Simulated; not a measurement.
Reactions of CH6BSb (`[BH2][SbH][CH3]`).

Calculated with an electronic-structure code (gas phase, PBE0-D4/def2-TZVP geometries, no zero-point term in ΔE). CBS: MP2 limit from def2 TZ/QZ plus the TZ coupled-cluster correction, frozen cores. DFT in def2-TZVPP. B3LYP here is the variant with VWN-RPA as its local correlation; programs differ in this. def2 core potentials past Kr. For Sb outer-core shells are correlated without core-valence functions, which leaves a few kJ/mol of doubt a bond. Each species was taken in one conformer, which may not be the lowest.

```tsv
reaction	HF/CBS(def2) (eV)	r2SCAN-D4 (eV)	B3LYP-D4 (eV)	PBE-D4 (eV)
`[BH2][SbH][CH3]` + `[SiH3]CS` → `[BH2][SbH][SiH3]` + `CCS`	-0.39	-0.42	-0.39	-0.45
`[BH2][SbH][CH3]` + `BNCC` → `BN(B)CC` + `[CH3][SbH2]`	-1.05	-0.94	-1.00	-0.88
`[BH2][SbH][CH3]` + `C[SiH](F)[SiH2]S` → `[CH3][SbH][SH]` + `B[SiH2][SiH](C)F`	0.23	0.20	0.17	0.16
`[BH2][SbH][CH3]` + `CNBN` → `BNBNC` + `[CH3][SbH2]`	-1.19	-1.19	-1.25	-1.17
`[BH2][SbH][CH3]` + `OC[SiH2]Cl` → `BOC[SiH2]Cl` + `[CH3][SbH2]`	-1.60	-1.47	-1.55	-1.42
`[BH2][SbH][CH3]` + `NC(S)O[SiH3]` → `[CH3][SbH][SiH3]` + `BOC(N)S`	-0.75	-0.92	-0.94	-1.02
```

Give the CCSD(T)/CBS values in the same order. (Best estimate.)

Computed: -0.38, -0.94, 0.25, -1.16, -1.44, -0.87 eV.

Largest T1 diagnostic: 0.015, for `[BH2][SbH][SiH3]`.

Wall times of runs on species here (7 to 14 atoms): PBE-D4/def2-TZVPP single point (17 runs), 1.3 to 5.5 s each; PBE0-D4/def2-TZVP vibrational analysis (13 runs), 37 s to 2.9 min each. They ran on 2 to 4 threads of various AMD EPYC, Arm Neoverse and Intel Xeon processors (where recorded). Some hosts were shared, so the times are rough. The program was a development build.
